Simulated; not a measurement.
Reactions of CH₉N₃Si (`CN[SiH](N)N`).

Isolated molecules relaxed with PBE0-D4/def2-TZVP; ΔE leaves out vibrations. CBS: MP2 limit from def2 TZ/QZ plus the TZ coupled-cluster correction, frozen cores. Elements past krypton have def2 core potentials. For In outer-core shells are correlated without core-valence functions, which leaves a few kJ/mol of doubt a bond. Scalar relativity is left out up to krypton. Each species was taken in one conformer, which may not be the lowest.

Order these by ΔE at CCSD(T)/CBS, lowest first. (Best estimate.)
A. `CN[SiH](N)N` + `CBCC` → `C[SiH](N)N` + `CCBNC`
B. `CN[SiH](N)N` + `[OH][Al]([SH])[CH2]F` → `CN[SiH](N)O` + `[NH2][Al]([SH])[CH2]F`
C. `CN[SiH](N)N` + `[CH3][In]([CH3])[F]` → `CN[SiH](N)F` + `[CH3][In]([CH3])[NH2]`
D. `CN[SiH](N)N` + `C[BH][ZnH]` → `CB[SiH](N)N` + `C[NH][ZnH]`

A (-0.82 eV), C (-0.31 eV), B (-0.10 eV), D (+0.61 eV).

Largest T1 diagnostic: 0.015, for `C[NH][ZnH]`.

Wall times of runs on species here: PBE0-D4/def2-TZVP vibrational analysis (9 runs), 59 s to 9.6 min each. They ran on 2 to 4 threads of various Arm Neoverse and Intel Xeon processors (where recorded). Some shared hosts; development build.
